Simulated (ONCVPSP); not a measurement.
## How hard is this hafnium (Hf) ONCV potential?

* Element: Hf
* Generator: ONCVPSP 4.0.1
* Type: optimised norm-conserving Vanderbilt (ONCV)
* Functional: PBE
* Relativity: scalar-relativistic
* Frozen core: [Kr] 4d10
* Valence charge: 26
* Reference configuration: 4f14 5s2 5p6 5d2 6s2
* Partial waves: 5s+6s: rc 2.10 bohr, ncon 3, nbas 8, qcut 5.7 1/bohr, 2 projectors; 5p: rc 1.25 bohr, ncon 4, nbas 8, qcut 6.8 1/bohr, 3 projectors, debl 2.6 Ha; 5d: rc 2.20 bohr, ncon 4, nbas 8, qcut 4.9 1/bohr, 3 projectors, debl 0.5 Ha; 4f: rc 1.00 bohr, ncon 4, nbas 7, qcut 16.2 1/bohr, 2 projectors, debl 1.3 Ha
* Local potential: polynomial inside 0.70 bohr (lpopt 5, dvloc0 1 Ha)
* Core correction: none

Problem. For each optimised wave give the share of its norm inside rc, the residual kinetic energy above qcut (Ha) and the cutoffs (Ha) for errors of 10, 1, 0.1 and 0.01 mHa per electron.

Solution.

```csv
wave,norm inside rc,residual KE,10 mHa,1 mHa,0.1 mHa,0.01 mHa
5s,0.982,8.7e-07,4.2,6.7,11.8,13.9
6s,0.106,2.7e-06,3.5,8.6,12.6,14.9
5p,0.464,3.1e-03,19.0,41.7,120.4,139.3
p projector 2,0.054,1.1e-03,14.3,23.5,75.9,169.9
p projector 3,0.066,4.6e-03,20.0,46.6,120.6,186.3
5d,0.492,2.3e-04,8.0,10.5,16.4,45.2
d projector 2,0.183,2.1e-04,7.8,10.5,13.0,27.7
d projector 3,0.102,3.0e-04,8.0,10.7,13.3,21.0
4f,0.846,1.5e-04,108.9,121.5,148.4,275.2
f projector 2,0.015,1.0e-05,83.6,104.4,119.5,132.3
```

The occupied waves need 121 Ha and 148 Ha for 1 and 0.1 mHa. Note: ghosts flagged at negative energy: s at -417.4 eV; GHOST(+) flagged for d at 94.8 eV, p at 112.0 eV. A true bound ghost makes a file unfit for plane-wave use. 1 of 4 tests not solved or not reliable.

Run time: the ONCVPSP run behind this took 13 s on one thread (processor not recorded).
